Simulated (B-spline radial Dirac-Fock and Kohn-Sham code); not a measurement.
## Form factor and incoherent scattering function of Hs⁹⁷⁺

System: hassium as Hs⁹⁷⁺ in the configuration [Ne] 3s1 (predicted ground configuration).

These are calculated numbers from a radial B-spline solver; the model is Dirac-Fock orbitals of the configuration average with a finite nucleus. f₀ is the Fourier transform of the spherical electron density, S the Waller-Hartree incoherent function, and s = sin θ/λ. The electron scattering factor follows from the Mott-Bethe formula f_e = 0.023934 Å⁻¹·(Z − f₀)/s².

| s (Å⁻¹) | f₀ | S | f_e (Å) |
| --- | --- | --- | --- |
| 0 | 11.000 | 0.000 | – |
| 0.05 | 10.999 | 0.001 | 928.645 |
| 0.1 | 10.998 | 0.003 | 232.165 |
| 0.15 | 10.995 | 0.008 | 103.188 |
| 0.2 | 10.991 | 0.014 | 58.045 |
| 0.25 | 10.986 | 0.022 | 37.151 |
| 0.3 | 10.979 | 0.031 | 25.801 |
| 0.35 | 10.972 | 0.042 | 18.957 |
| 0.4 | 10.964 | 0.055 | 14.515 |
| 0.45 | 10.954 | 0.069 | 11.470 |
| 0.5 | 10.943 | 0.085 | 9.292 |
| 0.6 | 10.918 | 0.122 | 6.454 |
| 0.7 | 10.889 | 0.165 | 4.743 |
| 0.8 | 10.856 | 0.213 | 3.633 |
| 0.9 | 10.818 | 0.267 | 2.872 |
| 1 | 10.777 | 0.327 | 2.327 |
| 1.1 | 10.731 | 0.391 | 1.924 |
| 1.2 | 10.682 | 0.460 | 1.618 |
| 1.4 | 10.572 | 0.609 | 1.190 |
| 1.6 | 10.449 | 0.772 | 0.912 |
| 1.8 | 10.313 | 0.946 | 0.722 |
| 2 | 10.167 | 1.127 | 0.585 |
| 2.5 | 9.759 | 1.600 | 0.376 |
| 3 | 9.311 | 2.077 | 0.262 |
| 3.5 | 8.839 | 2.545 | 0.194 |
| 4 | 8.360 | 3.000 | 0.149 |
| 5 | 7.420 | 3.873 | 0.096 |
| 6 | 6.543 | 4.698 | 0.067 |

f₀ starts at the number of electrons, 11. The sum of ⟨r²⟩ over the electrons is 0.03100 bohr². For an ion f_e diverges as s goes to zero, because of the net charge.
